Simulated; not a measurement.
Reaction (formal exchange of groups at the Si–N bond): `CN([SiH2]O)[SiH2]F` + `[SiH3][GeH3]` → `O[SiH2][SiH2][GeH3]` + `CN[SiH2]F`

Isolated molecules relaxed with PBE0-D4/def2-TZVP; ΔE leaves out vibrations. CCSD(T)/CBS adds triple-zeta CCSD(T) − MP2 to the extrapolated MP2 energy (def2 sets, frozen cores). Functionals use def2-TZVPP. For Ge outer-core shells are correlated without core-valence functions, which leaves a few kJ/mol of doubt a bond. Scalar relativity is left out up to krypton. Each species was taken in one conformer, which may not be the lowest.

`CN([SiH2]O)[SiH2]F`:

Cartesian coordinates in Å:
```
C -0.882 0.066 -1.319
N -0.197 0.230 -0.032
Si -0.241 -1.120 1.045
O 0.499 -2.463 0.451
Si 0.716 1.649 0.224
F 2.117 1.614 -0.558
H -1.827 -0.469 -1.185
H -0.276 -0.495 -2.038
H -1.114 1.039 -1.759
H -1.645 -1.552 1.225
H 0.390 -0.661 2.307
H 1.446 -2.425 0.310
H -0.019 2.808 -0.333
H 1.031 1.778 1.662
```

`[SiH3][GeH3]`:

Cartesian coordinates in Å:
```
Si -0.150 0.710 0.956
Ge 0.147 -0.697 -0.938
H 0.966 0.515 1.918
H -1.432 0.388 1.636
H -0.176 2.135 0.533
H 1.467 -0.367 -1.654
H -1.006 -0.509 -1.937
H 0.184 -2.175 -0.514
```

`O[SiH2][SiH2][GeH3]`:

Cartesian coordinates in Å:
```
O -0.771 -0.109 2.115
Si -1.566 -0.367 0.687
Si -0.267 0.666 -0.957
Ge 2.004 -0.006 -0.724
H -1.167 -0.456 2.915
H -2.953 0.181 0.736
H -1.688 -1.825 0.394
H -0.365 2.148 -0.855
H -0.775 0.257 -2.297
H 2.103 -1.541 -0.734
H 2.582 0.513 0.601
H 2.862 0.539 -1.880
```

`CN[SiH2]F`:

Cartesian coordinates in Å:
```
C 0.855 -0.729 -0.850
N 0.249 0.476 -0.320
Si -0.839 0.541 0.976
F -2.334 0.073 0.623
H 0.341 -1.108 -1.740
H 1.906 -0.564 -1.103
H 0.823 -1.515 -0.092
H 0.320 1.272 -0.933
H -0.942 1.951 1.414
H -0.378 -0.397 2.024
```

| level | ΔE (eV) |
| --- | --- |
| PBE0-D4 | 0.62 |
| CCSD(T)/def2-TZVPP | 0.79 |
| SCS-MP2/def2-QZVPP | 0.85 |
| MP2/CBS(def2) | 0.84 |

Q: What does CCSD(T)/CBS give? (Best estimate.)

A: The calculation gave: +0.77 eV. The listed levels differ from it by -0.15, 0.02, 0.08, 0.07 eV.

Largest T1 diagnostic among the species: 0.012.

From PBE to PBE0 (25 % exact exchange), in def2-TZVPP and without D4, ΔE moves by +0.05 eV. The D4 term adds +0.05 eV with B3LYP and +0.03 eV with PBE0; it sums over pairs of atoms, weighted by their polarisabilities, and B3LYP, whose exchange is more repulsive, gets the larger term.

B3LYP here is the variant with VWN-RPA as its local correlation; programs differ in this.

CCSD(T)/CBS has its own doubt, a few kJ/mol and more with outer-core shells, so smaller differences from it don't rank the levels.

Wall-clock times of runs on species here (8 to 14 atoms): PBE0-D4/def2-TZVPP single point (4 runs), 0.8 to 6.5 s each on 2 to 4 threads, plus one NVIDIA H100 GPU for one of the runs; MP2/def2-QZVPP single point (4 runs), 5.5 to 23 s each on 2 to 4 threads, plus one NVIDIA H100 GPU for one of the runs; CCSD(T)/def2-TZVPP single point (4 runs), 10 s to 3.3 min each on 2 to 4 threads, plus one NVIDIA H100 GPU for 2 of the runs; PBE0-D4/def2-TZVP relaxation (4 runs), 3.3 to 70 s each on 2 to 4 threads, plus one NVIDIA H100 GPU for one of the runs; PBE0-D4/def2-TZVP vibrational analysis (3 runs), 26 s to 3.2 min each on 2 threads, plus one NVIDIA H100 GPU for one of the runs. They ran on AMD EPYC 7R13 or Arm Neoverse V2 (where recorded). Some hosts and some GPUs were shared, and the program was a development build.
